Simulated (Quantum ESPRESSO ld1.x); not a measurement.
All-electron atom: Zr III in [Kr] 4d1 7d1 (not the ground configuration). All-electron calculation, scalar-relativistic Kohn-Sham, LDA (Slater exchange, VWN5 correlation), spin-polarised, spherical densities, point nucleus; open shells are filled with parallel spins first. Program: ld1.x of Quantum ESPRESSO 7.5.

Normalised radial functions P(r) = r R(r), r in bohr:

r	4p up	7d up
0.004734	0.0066	0.0000
0.006572	0.0118	0.0000
0.009124	0.0211	0.0001
0.01277	0.0375	0.0002
0.01772	0.0641	0.0004
0.0248	0.1069	0.0009
0.03443	0.1665	0.0022
0.04779	0.2394	0.0050
0.06688	0.3056	0.0107
0.09284	0.3149	0.0210
0.1299	0.2022	0.0376
0.1803	-0.0554	0.0577
0.2504	-0.3680	0.0728
0.3503	-0.5034	0.0671
0.4863	-0.2418	0.0277
0.6805	0.3546	-0.0435
0.9447	0.8675	-0.1125
1.311	0.9485	-0.1300
1.835	0.6199	-0.0508
2.548	0.2454	0.1008
3.565	0.0499	0.1882
4.949	0.0045	0.0354
6.87	0.0001	-0.2210
9.613	0.0000	-0.0849
13.34	0.0000	0.3086
18.67	0.0000	0.2375
25.92	0.0000	0.0292
35.99	0.0000	0.0006

4p up: eigenvalue -57.087 eV, 2 radial nodes at r = 0.170, 0.564 bohr, <r> = 1.34 bohr, 90 % of the charge inside 1.99 bohr. 7d up: eigenvalue -3.705 eV, 4 radial nodes at r = 0.561, 2.07, 5.16, 10.3 bohr, <r> = 13.8 bohr, 90 % of the charge inside 18.9 bohr.

The run behind this took 1.5 s on one thread (processor not recorded).
